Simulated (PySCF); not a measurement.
**Finite-field polarisability of P²⁺ (phosphorus, charge +2)**

[Ne] 3s2 3p1, 2P determinant. All numbers are calculated (PySCF 2.14, the non-relativistic Hamiltonian (point nucleus), in dyall-av3z (19s12p3d2f, 84 functions)). Frozen: [Ne]. Energy changes in a uniform field (μhartree):

```
axis  F (au)        HF       MP2      CCSD   CCSD(T)
   x  0.0045   -99.051   -95.895   -94.813   -94.716
   x   0.009  -396.226  -383.608  -379.276  -378.890
   y  0.0047  -100.275   -97.561   -95.938   -95.888
   y  0.0094  -401.184  -390.334  -383.842  -383.645
```

By symmetry the remaining axis equals x.

Derive α along x at CCSD(T) from the two fields.

With ΔE = −αF²/2 − γF⁴/24, α = −(16 ΔE(F) − ΔE(2F))/(6F²) = 9.354 bohr³.

And the mean polarisability at each level?

The components xx, yy, zz at CCSD(T) are 9.354, 8.681, 9.354, the third axis being equal by symmetry to one of the two computed. Means: HF 9.548, MP2 9.258, CCSD 9.138, CCSD(T) 9.130 bohr³.
